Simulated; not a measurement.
Task: Th83+, configuration [He] 2s2 2p3 (the NIST ground configuration). Method: scalar-relativistic Kohn-Sham, r2SCAN, spin-polarised, spherical densities, finite nucleus; open shells are filled with parallel spins first (spin-orbit coupling, left out, can overturn this in heavy ions); meta-GGA in the generalised Kohn-Sham scheme; Fermi nuclear charge, rms radius 5.7848 fm; computed with a radial shooting solver on a logarithmic mesh with Libxc functionals. Some entries of the table are withheld. Estimate them.

orbital,occ.,eigenvalue (eV),<1/r> (bohr^-1)
1s up,1,(1),118.1
1s down,1,(2),118.2
2s up,1,-29442.36,28.62
2s down,1,-29286.96,28.52
2p up,3,(3),(4)
2p down,0,(5),(6)

Result: 
(1) 1s up eigenvalue (eV): -120047.6
(2) 1s down eigenvalue (eV): -119949.5
(3) 2p up eigenvalue (eV): -26220.65
(4) 2p up <1/r> (bohr^-1): 24.18
(5) 2p down eigenvalue (eV): -26038.70
(6) 2p down <1/r> (bohr^-1): 24.12

Cost: the calculation behind this needed 0.04 s of wall time on one thread (processor not recorded).
